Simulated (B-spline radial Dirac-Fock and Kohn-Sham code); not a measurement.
# What relativity does to the binding energies of Pu¹²⁺

System: Pu¹²⁺ in the configuration [Xe] 4f14 5d10 6s2 6p2.

Both columns are ΔSCF binding energies of the configuration average from an atomic code on a B-spline grid: non-relativistic Hartree-Fock with a point nucleus, and Dirac-Fock with a finite nucleus and the Coulomb interaction alone, averaged over the two j levels with weights 2j+1.

```tsv
shell	Hartree-Fock (eV)	Dirac-Fock (eV)	shift (eV)	shift (%)
1s	105870.7	122790.7	+16920.02	+15.98
2s	18756.0	23441.2	+4685.19	+24.98
2p	18139.6	19754.8	+1615.28	+8.90
3s	4974.9	6182.5	+1207.59	+24.27
3p	4672.9	5135.2	+462.28	+9.89
3d	4114.9	4081.8	-33.13	-0.81
4s	1458.2	1787.8	+329.60	+22.60
4p	1316.6	1436.1	+119.48	+9.07
4d	1054.4	1040.0	-14.44	-1.37
4f	689.0	645.3	-43.66	-6.34
5s	484.9	567.0	+82.18	+16.95
5p	425.4	450.8	+25.45	+5.98
5d	318.7	311.4	-7.27	-2.28
6s	203.2	226.6	+23.43	+11.53
6p	183.5	190.5	+6.97	+3.80
```

Relativity binds 1s, 2s, 2p, 3s, 3p, 4s, 4p, 5s, 5p, 6s, 6p more strongly, among those listed most of all 2s in relative terms, and 3d, 4d, 4f, 5d more weakly, because the contracted s and p shells screen the nucleus better.

Values without a named source are computed, but for edge energies of neutral atoms, which are taken from tables.
